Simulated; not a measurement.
`[BH2][AlH][CH2][SiH3]` + H₂ → `[BH2][AlH2]` + `C[SiH3]`  (hydrogenolysis of the Al–C bond)

Gas-phase electronic energies from the program, PBE0-D4/def2-TZVP geometries. CCSD(T)/CBS adds triple-zeta CCSD(T) − MP2 to the extrapolated MP2 energy (def2 sets, frozen cores). This one scheme is used for every species. Functionals use def2-TZVPP. B3LYP here is the variant with VWN-RPA as its local correlation; programs differ in this. Each species was taken in one conformer, which may not be the lowest.

CCSD(T)/CBS gives -5.8 kJ/mol.

(1) Another level gave -12.4 kJ/mol. Which?
A. B3LYP/def2-TZVPP
B. ωB97X-V/def2-TZVPP
C. revPBE-D4/def2-TZVPP
D. r2SCANh/def2-TZVPP

Largest T1 diagnostic among the species: 0.011.

Answers

(1) B. ωB97X-V -12.4, r2SCANh -7.8, B3LYP -21.0, revPBE-D4 -3.0 kJ/mol.

From r2SCAN to r2SCAN0 (25 % exact exchange), in def2-TZVPP and without D4, ΔE moves by −3.4 kJ/mol. Leaving LDA and LC-ωPBE aside and taking each functional with its dispersion term where it has one, the values, not all of them listed here, spread over 18.4 kJ/mol, from B97M-V to revPBE-D4. LDA lies +4.5 kJ/mol from PBE without D4.

CCSD(T)/CBS has its own doubt, a few kJ/mol and more with outer-core shells, so smaller differences from it don't rank the levels.

Wall-clock times of runs on species here (2 to 12 atoms): revPBE-D4/def2-TZVPP single point (4 runs), 0.1 to 3.2 s each; PBE0-D4/def2-TZVP vibrational analysis (4 runs), 0.15 s to 3.5 min each. They ran on 2 to 4 threads of Arm Neoverse V2 or Intel Xeon Platinum 8488C (where recorded). Some hosts were shared, so the times are rough. The program was a development build.
